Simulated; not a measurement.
Reactions of C2H5BClF (`CBC(F)Cl`).

Isolated molecules relaxed with PBE0-D4/def2-TZVP; ΔE leaves out vibrations. CCSD(T)/CBS is the MP2 limit (def2-TZVPP, def2-QZVPP) plus CCSD(T) − MP2 in def2-TZVPP, frozen cores. This one scheme is used for every species. Functionals use def2-TZVPP. def2 core potentials past Kr. For Br, Mo outer-core shells are correlated without core-valence functions, which leaves a few kJ/mol of doubt a bond. Scalar relativity is left out up to krypton. One conformer a species, not always the lowest. Close contacts that the SMILES don't draw, and that count in the energies: Cl···B 2.39 Å in `CBC(F)Cl`; Cl···B 2.15 Å in `BC(F)Cl`; Br···B 2.46 Å in `CBC(Cl)Br`.

| reaction | CCSD(T)/CBS(def2) (eV) |
| --- | --- |
| `CBC(F)Cl` + `CC(=O)O` → `CBOC(C)=O` + `FCCl` | ? |
| `CBC(F)Cl` + `[OH][Mo]([F])(=[S])([Cl])[Cl]` → `C[O][Mo]([F])(=[S])([Cl])[Cl]` + `BC(F)Cl` | ? |
| `CBC(F)Cl` + `COB(O)F` → `COB(F)OC` + `BC(F)Cl` | 1.11 |
| `CBC(F)Cl` + H–F → `FBC(F)Cl` + CH₄ | -1.30 |
| `CBC(F)Cl` + HBr → `CBC(Cl)Br` + H–F | -0.39 |
| `CBC(F)Cl` + H₂ → `CBCF` + HCl | -0.68 |
| `CBC(F)Cl` → `CB(Cl)CF` | ? |
| `CBC(F)Cl` + `O=C(O)O` → `CBOC(=O)O` + `FCCl` | -1.08 |
| `CBC(F)Cl` + `[AlH3]` → `CB[CH](F)[AlH2]` + HCl | -0.59 |
| `CBC(F)Cl` + `CNC` → `CBN(C)C` + `FCCl` | -1.45 |

Problem. Fill in the missing values. (An estimate is asked.)

Solution. The program gave: `CBC(F)Cl` + `CC(=O)O` → `CBOC(C)=O` + `FCCl`: -1.05 eV; `CBC(F)Cl` + `[OH][Mo]([F])(=[S])([Cl])[Cl]` → `C[O][Mo]([F])(=[S])([Cl])[Cl]` + `BC(F)Cl`: +0.76 eV; `CBC(F)Cl` → `CB(Cl)CF`: -1.56 eV.

Largest T1 diagnostic: 0.024, for `C[O][Mo]([F])(=[S])([Cl])[Cl]`.

Wall-clock times of runs on species here (2 to 15 atoms): PBE0-D4/def2-TZVPP single point (24 runs), 0.05 to 8 s each on 2 to 8 threads, plus one NVIDIA H100 GPU for one of the runs; PBE0-D4/def2-TZVP vibrational analysis (20 runs), 0.15 s to 3.6 min each on 2 to 8 threads, plus one NVIDIA H100 GPU for 2 of the runs. They ran on various AMD EPYC, Arm Neoverse and Intel Xeon processors (where recorded). Some hosts and some GPUs were shared, so the times are rough. The program was a development build.
